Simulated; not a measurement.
Values are calculated unless marked as measured or tabulated.
How relativity changes the ionisation of the radium ion Ra76+ ([Ne] 3s2) to Ra77+ ([Ne] 3s1). Spin-unpolarised spherical Kohn-Sham, PBEsol, point nucleus unless stated (finite: rms radius 5.7211 fm), a radial shooting solver on a logarithmic mesh with Libxc functionals. A level marked "c x" has the speed of light scaled by that factor.

| level | E(Ra76+) (hartree) | E(Ra77+) (hartree) | IE (eV) | HOMO | <r> HOMO (bohr) |
|---|---|---|---|---|---|
| non-rel. | -15435.2254 | -15083.3578 | 9574.8 | 3s | 0.1648 |
| scalar-rel. | -17130.2023 | -16734.4860 | 10768.0 | 3s | 0.1459 |
| scalar-rel., finite nucleus | -17118.8574 | -16723.3517 | 10762.3 | 3s | 0.1460 |
| Dirac | -17188.8462 | -16793.2578 | 10764.5 | 3s1/2 | 0.1451 |
| Dirac, finite nucleus | -17177.3575 | -16781.9789 | 10758.8 | 3s1/2 | 0.1451 |
| Dirac, c x 0.85 | -18188.6870 | -17768.5164 | 11433.4 | 3s1/2 | 0.1359 |
| Dirac, c x 1.5 | -16109.8037 | -15741.0409 | 10034.5 | 3s1/2 | 0.1566 |
| Dirac, c x 100 | -15435.3634 | -15083.4924 | 9574.9 | 3s1/2 | 0.1648 |

NIST Atomic Spectra Database: 10720 eV (theoretical). The relativistic part of the total energy of Ra76+ is -1742 hartree (Dirac, finite nucleus), 11 % of the non-relativistic value. Spin polarisation and multiplet splitting of open shells are left out at every level.

Beside tabulated values, note that relativity, absent from the non-relativistic runs, is large for the heavy elements, and spin-unpolarised runs miss the spin-polarisation part of the exchange energy of open shells, and scalar-relativistic runs lack spin-orbit coupling.

Run times: 16 timed runs behind this took 0.03 to 0.05 s of wall time each (median 0.04 s), on one thread (processor not recorded).
